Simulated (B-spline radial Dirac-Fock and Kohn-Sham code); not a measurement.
**Pa⁵¹⁺: scattering cross sections and density moments**

System: the Pa⁵¹⁺ ion, configuration [Kr] 4d4.

The computed values come from a radial B-spline solver: Dirac-Fock densities.

```
Sum of ⟨r⟩                          : 6.769 bohr
Sum of ⟨r²⟩                         : 1.778 bohr²
Sum of ⟨1/r⟩                        : 674.45 per bohr
Langevin diamagnetic susceptibility : -1.41 × 10⁻⁶ cm³/mol
Lamb shielding (α²/3)Σ⟨1/r⟩         : 11970 ppm
```

Coherent scattering is the Thomson cross section weighted by f₀², without anomalous dispersion; incoherent scattering is Klein-Nishina weighted by S. The Lamb formula is the non-relativistic shielding expression. Electron correlation is left out. A dash stands where the photon energy is too low for the impulse approximation behind that column.

```
hν (keV)  coherent (b)  incoherent (b)  incoherent per electron (b)
       2          1055               –                            –
       5          1010               –                            –
      10         876.4               –                            –
      20         579.9           5.204                        0.130
      30         390.5           7.731                        0.193
     100         74.78           13.54                        0.338
     500         4.481           10.89                        0.272
    1000         1.196           8.240                        0.206
```

Incoherent scattering overtakes coherent scattering between 100 and 500 keV.
